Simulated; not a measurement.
`[F][GaH][O][SiH3]` + `C[SeH]` → `C[Se][GaH][F]` + `O[SiH3]` at 500 K and 1 bar (ligand exchange at a Ga–O bond).

Isolated molecules relaxed with PBE0-D4/def2-TZVP; ΔE leaves out vibrations. CBS: MP2 limit from def2 TZ/QZ plus the TZ coupled-cluster correction, frozen cores. For Ga, Se outer-core shells are correlated without core-valence functions, which leaves a few kJ/mol of doubt a bond. Scalar relativity is left out up to krypton. One conformer a species, not always the lowest.

| species | CCSD(T)/CBS energy (Eh) | H − E (kJ/mol) | S (J/(mol·K)) |
| --- | --- | --- | --- |
| `[F][GaH][O][SiH3]` | -2390.49581 | 143.9 | 417.4 |
| `C[SeH]` | -2441.15625 | 142.1 | 299.3 |
| `C[Se][GaH][F]` | -4464.97288 | 166.2 | 414.0 |
| `O[SiH3]` | -366.69042 | 127.5 | 292.9 |

H − E and S are ideal-gas, rigid-rotor, harmonic terms from PBE0-D4/def2-TZVP, for one conformer and one mirror image of each species. 1 Eh = 2625.50 kJ/mol, R = 8.31446 J/(mol·K).

**Question.** By hand: ΔE, ΔH, ΔS and ΔG.

**Answer.** ΔE = (-4464.97288) + (-366.69042) − (-2390.49581) − (-2441.15625) = -0.01124 Eh = -29.5 kJ/mol. Δ(H − E) = 166.2 + 127.5 − 143.9 − 142.1 = 7.7, so ΔH = -21.8 kJ/mol. ΔS = 414.0 + 292.9 − 417.4 − 299.3 = -9.8 J/(mol·K). ΔG = -21.8 − 500 × (-9.8)/1000 = -16.9 kJ/mol.

**Question.** By hand: the equilibrium constant, and the temperature at which ΔG would vanish if ΔH and ΔS stayed fixed.

**Answer.** log₁₀ K = −ΔG/(RT ln 10) = 1.8. ΔG = 0 at ΔH/ΔS = 2224 K, though so small a ΔS makes that figure unsure.

The number of gas molecules stays the same, so ΔS is small and ΔH decides. A doubt of 5 kJ/mol in ΔE shifts log₁₀ K by 0.5 here. Other conformers and mirror images would add mixing entropy, several J/(mol·K) or more a flexible species. Modes under 60 cm⁻¹, often nearly free rotors, make the harmonic entropy too high. These are equilibria of isolated gas molecules and say nothing of rates. Largest T1 diagnostic: 0.014 (customary marks: 0.02 for closed shells, 0.045 for open ones).

Wall times of runs on species here (6 to 8 atoms): PBE0-D4/def2-TZVP relaxation (4 runs), 6 s to 2 min each on 2 to 4 threads, plus one NVIDIA H100 GPU for one of the runs; PBE0-D4/def2-TZVP vibrational analysis (4 runs), 22 s to 2.2 min each on 2 to 4 threads, plus one NVIDIA H100 GPU for one of the runs. The processor was AMD EPYC 7R13 (where recorded). Some hosts and some GPUs were shared with other jobs. The program was a development build.
